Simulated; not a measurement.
Q: All-electron atom: the rutherfordium ion Rf+ in [Rn] 5f14 6d1 7s2. Method: Dirac Kohn-Sham, LDA (Slater exchange, Perdew-Wang correlation), spin-unpolarised, spherical densities, finite nucleus; open shells fill j = l - 1/2 first; Fermi nuclear charge, rms radius 5.95 fm (estimated from 0.836 A^(1/3) + 0.57 fm); computed with a radial shooting solver on a logarithmic mesh with Libxc functionals. Some entries of the table are withheld. Estimate them.

orbital,occ.,eigenvalue (eV),<1/r> (bohr^-1),r(max) (bohr)
1s1/2,2,-157017.9,155.6,0.006363
2s1/2,2,-30813.01,40.65,0.03980
2p1/2,2,(1),40.85,0.02713
2p3/2,4,(2),26.31,0.03778
3s1/2,2,-8076.615,14.52,0.1134
3p1/2,2,-7647.846,14.48,0.1039
3p3/2,4,-5940.758,10.61,0.1247
3d3/2,4,-5264.596,10.51,0.09486
3d5/2,6,-4947.206,9.847,0.1002
4s1/2,2,-2205.160,6.220,0.2511
4p1/2,2,-2001.560,6.126,(3)
4p3/2,4,-1529.827,4.798,(4)
4d3/2,4,(5),4.631,0.2709
4d5/2,6,(6),4.394,0.2814
4f5/2,6,-704.2536,4.168,0.2327
4f7/2,8,-681.0477,4.079,0.2372
5s1/2,2,-528.6405,(7),0.5063
5p1/2,2,(8),2.742,0.5141
5p3/2,4,(9),2.225,0.5905
5d3/2,4,-187.7248,2.009,0.6195
5d5/2,6,-169.1567,1.910,0.6429
6s1/2,2,-85.0245,1.192,1.049
6p1/2,2,-57.9444,1.069,1.125
6p3/2,4,-37.3502,0.8443,1.343
5f5/2,6,-27.1037,1.428,0.7357
5f7/2,8,-24.1097,1.384,0.7516
7s1/2,2,-12.6408,0.4166,(10)
6d3/2,1,-10.2492,0.5460,1.819
6d5/2,0,-9.1342,0.5059,1.947

A: 
(1) 2p1/2 eigenvalue (eV): -29912.72
(2) 2p3/2 eigenvalue (eV): -22728.75
(3) 4p1/2 r(max) (bohr): 0.2457
(4) 4p3/2 r(max) (bohr): 0.2847
(5) 4d3/2 eigenvalue (eV): -1208.989
(6) 4d5/2 eigenvalue (eV): -1127.345
(7) 5s1/2 <1/r> (bohr^-1): 2.851
(8) 5p1/2 eigenvalue (eV): -441.8491
(9) 5p3/2 eigenvalue (eV): -314.6343
(10) 7s1/2 r(max) (bohr): 2.648

The calculation behind this needed 0.22 s on one thread (processor not recorded).
